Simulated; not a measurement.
Total energies of trans-Sn(SMe2)2F4 (C4H12F4S2Sn) from the program at PBE0-D4/def2-SVP, gas phase (1 Eh = 27.2114 eV = 2625.5 kJ/mol). The reference geometry is relaxed at PBE-D4/def2-SVP.

```xyz
23

Sn   -0.001    0.003    0.002
S    -2.035    1.283   -1.116
C    -1.219    2.915   -1.140
C    -3.026    1.396    0.413
H    -0.764    3.089   -0.146
H    -1.957    3.694   -1.413
H    -0.415    2.843   -1.896
H    -2.364    1.744    1.229
H    -3.887    2.071    0.246
H    -3.361    0.366    0.636
S     2.035   -1.281    1.111
C     3.026   -1.400   -0.418
C     1.221   -2.914    1.143
H     2.363   -1.752   -1.232
H     3.888   -2.073   -0.249
H     3.360   -0.371   -0.646
H     0.764   -3.092    0.150
H     1.960   -3.690    1.418
H     0.418   -2.839    1.900
F     0.044   -1.455   -1.365
F    -0.046    1.459    1.370
F    -1.273   -1.065    1.097
F     1.270    1.071   -1.094
```

| state | geometry | energy (Eh) |
| --- | --- | --- |
| charge 0 singlet | reference | -1568.32989 |
| charge 1 doublet | reference | -1567.95915 |
| charge -1 doublet | reference | -1568.32052 |
| free Sn atom (triplet) | – | -214.25429 |
| free S atom (triplet) | – | -397.83788 |
| free C atom (triplet) | – | -37.76066 |
| free H atom (doublet) | – | -0.50029 |
| free F atom (doublet) | – | -99.54906 |

In the def2 sets Sn takes a core potential; there is no spin–orbit coupling.

(1) Work out the vertical ionisation energy to the doublet.

(2) Work out the vertical electron affinity, to the doublet.

(3) Give the fundamental gap IE − EA, the Mulliken electronegativity (IE + EA)/2 and the hardness (IE − EA)/2.

(4) What is the binding energy per atom against free atoms?

(1) E(charge 1 doublet) − E(charge 0 singlet) = -1567.95915 − (-1568.32989) = 0.37074 Eh = 10.09 eV. For comparison, −ε of the highest occupied level is 8.12 eV at this level, 1.97 eV less.

(2) E(charge 0 singlet) − E(charge -1 doublet) = -1568.32989 − (-1568.32052) = -0.00937 Eh = -0.25 eV; negative, so the extra electron isn't bound. The basis lacks diffuse functions, which makes affinities too small.

(3) From the values in Eh: IE − EA = 0.37074 − (-0.00937) = 0.38011 Eh = 10.34 eV; (IE + EA)/2 = 4.92 eV; (IE − EA)/2 = 5.17 eV. The HOMO–LUMO gap of the same run is 6.63 eV, 3.71 eV smaller than the fundamental gap.

(4) Atoms: 1 × (-214.25429) + 2 × (-397.83788) + 4 × (-37.76066) + 12 × (-0.50029) + 4 × (-99.54906) = -1565.17241 Eh. Binding: -1565.17241 − (-1568.32989) = 3.15748 Eh = 85.92 eV, or 3.74 eV for each of 23 atoms (no zero-point energy, no counterpoise term).

At PBE0-D4/def2-SVP the highest occupied level of the charge -1 doublet lies above zero (up to 2.06 eV). By energy differences it is unbound by 0.26 eV (vertical, against the charge 0 singlet, at PBE0-D4/def2-SVP) and held by the finite basis.

Time and hardware: 3 timed runs behind this (PBE0-D4/def2-SVP single point; inputs of 23 atoms) took 6 to 19 s of wall time each, on 4 threads of Arm Neoverse V2. Launch command: `dft run in.yaml --threads 4 --pin off --events-out ev --progress --plain --max-ram 6963MiB`. The hosts were shared with other jobs. The program was a development build.
